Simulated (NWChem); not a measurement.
|  | SMILES | formula | geometry optimised at |
|---|---|---|---|
| A | [Br][Ba][Br] | BaBr2 | PBE0/def2-SVP |
| B | [F][In]([Cl])[F] | InClF2 | PBE0/def2-SVP |
| C | [OH][In]([OH])[I] | InH2O2I | PBE0/def2-SVP |
| D | [GeH3][Mg][SeH] | MgGeH4Se | PBE0/def2-SVP |

Problem. Rank by dipole moment, lowest first, as NWChem gives it at B3PW91/def2-SVP; def2 core potentials past Kr. Flexible species stand in one conformer each, which need not be the lowest.

Solution. D (0.62 D), B (0.91 D), C (1.43 D), A (6.62 D)
